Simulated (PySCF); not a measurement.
C2H5, charge +1, singlet, geometry from GFN2-xTB (a state made from the parent by changing its charge); PySCF with B3LYP/cc-pVDZ.

Input for PySCF:
```python
from pyscf import gto, scf, dft

mol = gto.M(
    atom='''
C     0.73149949   -0.11379721   -0.00501534
C    -0.63067040    0.14198877   -0.00022929
H     1.47429024    0.67438726   -0.10389260
H     1.12056285   -1.12450943    0.09092181
H    -1.11179911   -0.36768008    0.86634101
H    -0.93972155    1.18105279   -0.10094890
H    -1.14830696   -0.53239995   -0.72095357
''',
    basis='cc-pvdz',
    charge=1,
    verbose=4,
)

mf = dft.RKS(mol)
mf.xc = 'b3lyp'
mf = mf.newton()
mf.kernel()
mf.analyze()
```

Q: Write the output that PySCF gives for this input, abridged.

A: 
```
PySCF version 2.14.0

[INPUT] verbose = 4
[INPUT] num. atoms = 7
[INPUT] num. electrons = 16
[INPUT] charge = 1
[INPUT] spin (= nelec alpha-beta = 2S) = 0
[INPUT] symmetry False subgroup None
[INPUT] Mole.unit = angstrom
[INPUT] Symbol           X                Y                Z      unit          X                Y                Z       unit  Magmom
[INPUT]  1 C      0.731499490000  -0.113797210000  -0.005015340000 AA    1.382333696359  -0.215045560640  -0.009477619022 Bohr   0.0
[INPUT]  2 C     -0.630670400000   0.141988770000  -0.000229290000 AA   -1.191794330870   0.268319888064  -0.000433295303 Bohr   0.0
[INPUT]  3 H      1.474290240000   0.674387260000  -0.103892600000 AA    2.786004781719   1.274407223296  -0.196328560369 Bohr   0.0
[INPUT]  4 H      1.120562850000  -1.124509430000   0.090921810000 AA    2.117556891862  -2.125014847191   0.171817319650 Bohr   0.0
[INPUT]  5 H     -1.111799110000  -0.367680080000   0.866341010000 AA   -2.100995823435  -0.694814652658   1.637147239379 Bohr   0.0
[INPUT]  6 H     -0.939721550000   1.181052790000  -0.100948900000 AA   -1.775816362852   2.231866311753  -0.190765773576 Bohr   0.0
[INPUT]  7 H     -1.148306960000  -0.532399950000  -0.720953570000 AA   -2.169985661332  -1.006090094232  -1.362404795827 Bohr   0.0

nuclear repulsion = 38.0839877419812
number of shells = 25
number of NR pGTOs = 87
number of NR cGTOs = 53
basis = cc-pvdz
ecp = {}

******** <class 'pyscf.soscf.newton_ah.SecondOrderRKS'> ********
method = SecondOrderRKS
initial guess = minao
damping factor = 0
level_shift factor = 0
DIIS = <class 'pyscf.scf.diis.CDIIS'>
diis_start_cycle = 1
diis_space = 8
diis_damp = 0
SCF conv_tol = 1e-09
SCF conv_tol_grad = None
SCF max_cycles = 50
direct_scf = True
direct_scf_tol = 1e-13
XC library pyscf.dft.libxc version 7.1.2
    S. Lehtola, C. Steigemann, M. J. T. Oliveira, and M. A. L. Marques,  SoftwareX 7, 1–5 (2018)
XC functionals = b3lyp
    P. J. Stephens, F. J. Devlin, C. F. Chabalowski, and M. J. Frisch,  J. Phys. Chem. 98, 11623 (1994)
radial grids:
    Treutler-Ahlrichs [JCP 102, 346 (1995); DOI:10.1063/1.469408] (M4) radial grids

becke partition: Becke, JCP 88, 2547 (1988); DOI:10.1063/1.454033
pruning grids: <function nwchem_prune>
grids dens level: 3
symmetrized grids: False
atomic radii adjust function: <function treutler_atomic_radii_adjust>
small_rho_cutoff = 0
******** <class 'pyscf.dft.rks.RKS'> Newton solver flags ********
SCF tol = 1e-09
conv_tol_grad = None
max. SCF cycles = 50
direct_scf = True
direct_scf_tol = 1e-13
max_cycle_inner = 12
max_stepsize = 0.05
ah_start_tol = 1e+09
ah_level_shift = 0
ah_conv_tol = 1e-12
ah_lindep = 1e-14
ah_start_cycle = 1
ah_max_cycle = 40
ah_grad_trust_region = 2.5
kf_interval = 4
kf_trust_region = 5
canonicalization = True
Set conv_tol_grad to 3.16228e-05
Initial guess from minao.
tot grids = 77280
  HOMO = -0.398656125276078  LUMO = -0.178342934202928  gap/eV = 5.99503
Initial guess E= -78.8367846055234  |g|= 0.250889
macro= 0  E= -78.8543781291147  delta_E= -0.0175935  |g|= 0.0110612  3 KF 9 JK
macro= 1  E= -78.8543863623443  delta_E= -8.23323e-06  |g|= 0.000234858  2 KF 8 JK
macro= 2  E= -78.8543863623442  delta_E= 2.84217e-14  |g|= 1.94352e-06  1 KF 2 JK
Canonicalize SCF orbitals
macro X = 3  E=-78.8543863623442  |g|= 1.94352e-06  total 7 KF 23 JK
converged SCF energy = -78.8543863623442
**** SCF Summaries ****
Total Energy =                         -78.854386362344243
Nuclear Repulsion Energy =              38.083987741981176
One-electron Energy =                 -175.070547939123173
Two-electron Energy =                   58.132173834797761
Two-electron Coulomb Energy =           70.507835045908507
DFT Exchange-Correlation Energy =      -12.375661211110746
HOMO-LUMO gap [eV] =                     5.995027287589495
**** MO energy ****
MO #1   energy= -10.5644950465273  occ= 2
MO #2   energy= -10.4632359975295  occ= 2
MO #3   energy= -1.08188334634874  occ= 2
MO #4   energy= -0.896528588727725 occ= 2
MO #5   energy= -0.763819490368899 occ= 2
MO #6   energy= -0.713387027859245 occ= 2
MO #7   energy= -0.674892605695518 occ= 2
MO #8   energy= -0.64339001035623  occ= 2
MO #9   energy= -0.39777580116844  occ= 0
MO #10  energy= -0.156132208665826 occ= 0
MO #11  energy= -0.129136345167556 occ= 0
MO #12  energy= -0.112362950116698 occ= 0
MO #13  energy= -0.100389079779403 occ= 0
MO #14  energy= -0.0360534141292448 occ= 0
MO #15  energy= 0.0183833681528592 occ= 0
MO #16  energy= 0.143392136901499  occ= 0
 ** Mulliken pop on meta-lowdin orthogonal AOs  **
 ** Mulliken pop  **
 ** Mulliken atomic charges  **
charge of    0C =      0.23421
charge of    1C =     -0.29655
charge of    2H =      0.19886
charge of    3H =      0.19367
charge of    4H =      0.24696
charge of    5H =      0.17588
charge of    6H =      0.24696

WARN: System has nonzero charge 1; the dipole moment is origin-dependent.
Location of origin: [0. 0. 0.]

Dipole moment(X, Y, Z, Debye):  0.60533, -0.63113,  0.05156
```
